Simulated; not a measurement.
The mean radii <r> (bohr) of the occupied orbitals of an atom or ion are listed with their occupations. Method: scalar-relativistic Kohn-Sham, TASK exchange with Perdew-Wang LDA correlation, spin-polarised, spherical densities, finite nucleus; meta-GGA in the generalised Kohn-Sham scheme; Fermi nuclear charge, rms radius of each element as measured or else 0.836 A^(1/3) + 0.57 fm; computed with a radial shooting solver on a logarithmic mesh with Libxc functionals.

orbital  occ.      <r>
1s up       1  0.01143
1s down     1  0.01143
2s up       1  0.04792
2s down     1  0.04792
2p up       3  0.04635
2p down     3  0.04635
3s up       1   0.1242
3s down     1   0.1242
3p up       3   0.1312
3p down     3   0.1312
3d up       5   0.1202
3d down     5   0.1202
4s up       1   0.2660
4s down     1   0.2660
4p up       3   0.2918
4p down     3   0.2918
4d up       5   0.3013
4d down     5   0.3013
4f up       7   0.2898
4f down     7   0.2898
5s up       1   0.5369
5s down     1   0.5370
5p up       3   0.6124
5p down     3   0.6123
5d up       5   0.7045
5d down     5   0.7039
6s up       1    1.169
6s down     1    1.166
6p up       3    1.462
6p down     2    1.444
5f up       7   0.9698
5f down     7   0.9600
7s up       1    2.975
7p up       1    3.634

Name the element and its charge. Open shells, if any, are filled with parallel spins first.

Answer. Z = 103, lawrencium, charge +2: Lr2+ in [Hg] 5f14 6p5 7s1 7p1. The 1s radius gives Z: for a bare nucleus <r> = (2 gamma + 1)/(2Z) with gamma = sqrt(1 - (Z/c)^2), 0.01126 bohr for Z = 103, and screening makes it slightly larger (0.01143 here). The occupations add up to 101, and the charge is Z minus that.

The calculation behind this took 0.46 s of wall time on one thread (processor not recorded).
